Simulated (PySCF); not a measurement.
Spectrum to structure. Theory: TDDFT CAM-B3LYP/def2-SVPD, vertical, gas phase, core orbitals frozen in the response in PySCF. Geometries: PBE0-D3(BJ)/def2-SVP, one conformer each.

| state | E (eV) | f |
| --- | --- | --- |
| S1 | 5.62 | 0.098 |
| S2 | 6.00 | 0.096 |
| S3 | 6.15 | 0.0029 |
| S4 | 6.53 | 0.0020 |
| S5 | 6.79 | 0.0053 |
| S6 | 7.07 | 0.0043 |
| S7 | 7.23 | 0.0027 |
| S8 | 7.48 | 0.269 |
| S9 | 7.58 | 0.0097 |
| S10 | 7.69 | 0.019 |

Orbital energies (eV): HOMO-3 -12.16, HOMO-2 -11.74, HOMO-1 -8.86, HOMO -8.36, LUMO 0.23, LUMO+1 1.03, LUMO+2 1.22.

**Question.** Which candidate is it?
A. `c1(ccsc1)OC(F)(F)F`
B. `C=COC(=C)S(=O)(=O)O`
C. `c1ccc2occc2c1`

**Answer.** A. Its S1, at 5.62 eV, is the highest among the candidates; the nearest of the others has S1 at 5.37 eV. S1 is HOMO→LUMO (90%). Löwdin shares by element: HOMO carbon 63% or more, sulfur 15% (atoms not listed hold the other 22%); LUMO carbon 56% or more, sulfur 22% (atoms not listed hold the other 21%). At the same level the other candidates give, for their lowest levels:
- `C=COC(=C)S(=O)(=O)O`: 5.37 eV (f 0.035); 6.64 eV (f 0.266); 6.98 eV (f 0.172); 7.00 eV (f 0.024); 7.23 eV (f 0.008); HOMO -8.80, LUMO -0.27 eV
- `c1ccc2occc2c1`: 5.14 eV (f 0.049); 5.39 eV (f 0.159); 6.37 eV (f 0.364); 6.56 eV (f 0.013); 6.78 eV (f 0.436); T1 3.59 eV; HOMO -7.71, LUMO 0.28 eV

Conformer computed: `[F:1][C:2]([F:3])([F:4])[O:5][c:6]1[cH:7][cH:8][s:9][cH:10]1`: F1–C2–O5–C6 -175°, C2–O5–C6–C7 -14°.
Triplets come from the Tamm–Dancoff approximation.

Timing: 3 timed runs behind this (TDDFT CAM-B3LYP/def2-SVPD; inputs of 13 to 15 atoms) needed 3.2 to 3.4 min of wall time each, on one thread (processor not recorded).
